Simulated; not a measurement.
Values are calculated unless marked as measured or tabulated.
Task: The oganesson ion Og32+ is in [Hg] 5f(5/2: 6, 7/2: 0). Code: a radial shooting solver on a logarithmic mesh with Libxc functionals. Model: Dirac Kohn-Sham, BLYP, spin-unpolarised, spherical densities, finite nucleus; Fermi nuclear charge, rms radius of each element as measured or else 0.836 A^(1/3) + 0.57 fm. Sub-shells are occupied by j as written (lower j first in brackets). One electron is removed from 5f5/2, 5d3/2, 6s1/2, 5d5/2 in turn, with full relaxation. Which removal costs least, and what does each cost?

Result: 6s1/2 978.31 eV; 5f5/2 981.08 eV; 5d5/2 1206.3 eV; 5d3/2 1255.1 eV. The 6s1/2 electron leaves first.

Run times: 5 timed runs behind this took 0.12 to 0.14 s of wall time each (median 0.13 s), on one thread (processor not recorded).
